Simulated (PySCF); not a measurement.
**U⁶⁴⁺: ionisation energy**

U⁶⁴⁺ [Ar] 3d10 (1S) → U⁶⁵⁺ [Ar] 3d9 (2D), as a difference of total energies. All numbers are calculated (PySCF 2.14, the spin-free X2C one-electron Hamiltonian (Gaussian nucleus), in an even-tempered Gaussian basis (17 s from 19 bohr⁻², ratio 2.5; 13 p from 25 bohr⁻², ratio 2.5; 7 d from 25 bohr⁻², ratio 2.5; 4 f from 100 bohr⁻², ratio 2.7; 3 g from 150 bohr⁻², ratio 2.7)). Correlated levels: outer shells: [Ne] frozen; virtual orbitals above 40 to 60 times the deepest correlated orbital energy dropped. The calculations carry no spin-orbit coupling.

| method | ionisation energy (eV) |
| --- | --- |
| UHF | 7474.3 |
| LDA | 7469.3 |
| PBE | 7468.6 |
| PBE0 | 7470.7 |
| r2SCAN | 7471.6 |
| TPSSh | 7468.2 |
| B97-3 | 7471.5 |
| MP2 (outer shells) | 7476.0 |
| SCS-MP2 (outer shells) | 7475.7 |

A first-order spin-orbit estimate (lowest level to lowest level, LS coupling) adds -75.277 eV.

Breit and QED terms and the two-electron picture change are absent.

For comparison: 7393 ± 24 eV (theoretical estimate listed by NIST; NIST Atomic Spectra Database, ionization energies).
